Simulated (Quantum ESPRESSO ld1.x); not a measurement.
Species: Rn4+. Configuration: [Hg] 6p2 (the NIST ground configuration). Calculated with ld1.x of Quantum ESPRESSO 7.5: scalar-relativistic Kohn-Sham, LDA (Slater exchange, Perdew-Zunger correlation), spin-polarised, spherical densities, point nucleus; open shells are filled with parallel spins first.

X-ray form factor f0, the Fourier transform of the density (f0(0) = 82):

| sin(theta)/lambda (1/angstrom) | f0 (electrons) |
|---|---|
| 0.05 | 81.237 |
| 0.1 | 79.096 |
| 0.15 | 75.957 |
| 0.2 | 72.270 |
| 0.25 | 68.411 |
| 0.3 | 64.625 |
| 0.4 | 57.675 |
| 0.5 | 51.676 |
| 0.6 | 46.559 |
| 0.8 | 38.480 |
| 1 | 32.342 |
| 1.25 | 26.272 |
| 1.5 | 21.625 |
| 2 | 16.061 |

The run behind this took 1.1 s on one thread (processor not recorded).
